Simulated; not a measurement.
Reaction (redistribution): `O[SiH](F)[S][GeH3]` + `C[SiH2]Br` → `O[SiH2][S][GeH3]` + `FC[SiH2]Br`

Program: an electronic-structure code. Geometries: PBE0-D4/def2-TZVP. ΔE: electronic, gas phase. CCSD(T)/CBS adds triple-zeta CCSD(T) − MP2 to the extrapolated MP2 energy (def2 sets, frozen cores). DFT in def2-TZVPP. For Br, Ge outer-core shells are correlated without core-valence functions, which leaves a few kJ/mol of doubt a bond. Scalar relativity is left out up to krypton. One conformer a species, not always the lowest.

```
             species  r2SCAN energy (Eh)
`O[SiH](F)[S][GeH3]`         -2942.89890
         `C[SiH2]Br`         -2904.77471
  `O[SiH2][S][GeH3]`         -2843.56904
        `FC[SiH2]Br`         -3003.99978
```

Question: Work out ΔE.

Answer: ΔE = (-2843.56904) + (-3003.99978) − (-2942.89890) − (-2904.77471) = 0.10479 Eh = +275.1 kJ/mol. CCSD(T)/CBS gives +278.1 kJ/mol.

Largest T1 diagnostic among the species: 0.012.

From PBE to PBE0 (25 % exact exchange), in def2-TZVPP and without D4, ΔE moves by +9.0 kJ/mol.

Wall-clock times of runs on species here: PBE0-D4/def2-TZVP vibrational analysis (3 runs), 42 s to 2.3 min each. They ran on 2 to 4 threads of Arm Neoverse V1 or Intel Xeon at 2.8 GHz (where recorded). Some shared hosts; development build.
